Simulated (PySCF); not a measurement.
A GIAO shielding run with PySCF (density fitting, non-relativistic, gas phase) on `C#CCN[SiH2][SiH2]C(F)(F)F`, C4H8F3NSi2:

```
$ OMP_NUM_THREADS=1 python probes_run.py task.json out

{"job": {"kind": "nmr", "xc": "PBE0", "basis": "pcSseg-1"}, "charge": 0, "multiplicity": 1}
C      4.454698     0.066597    -0.850907
C      3.495651    -0.342766    -0.263534
C      2.293701    -0.763911     0.432224
N      1.140533    -0.008459    -0.016781
Si    -0.460624    -0.620432     0.049282
Si    -1.701257     0.945433    -1.108234
C     -3.544811     0.441823    -0.761263
F     -3.857279     0.491516     0.554186
F     -4.450146     1.216650    -1.387323
F     -3.808108    -0.827534    -1.150387
H      5.311267     0.395612    -1.359484
H      2.104945    -1.820668     0.226793
H      2.454797    -0.652643     1.515907
H      1.312648     0.984532     0.031471
H     -0.396670    -1.935244    -0.605830
H     -0.970103    -0.867746     1.415767
H     -1.708815     2.353020    -0.689535
H     -1.679186     0.950538    -2.573526
```

Hardware: 1 thread of an Arm Neoverse N1, shared host. The job also computes population analyses, field gradients.

(1) How large is the calculation?

(2) How long does it take, and how much memory does it need?

## Answers

(1) 94 electrons, 224 basis functions and 1205 auxiliary functions.

(2) 84 s of wall time, with 14 SCF cycles and 5 response iterations; peak memory 1 GiB. Times on a shared host scatter by some tens of per cent.
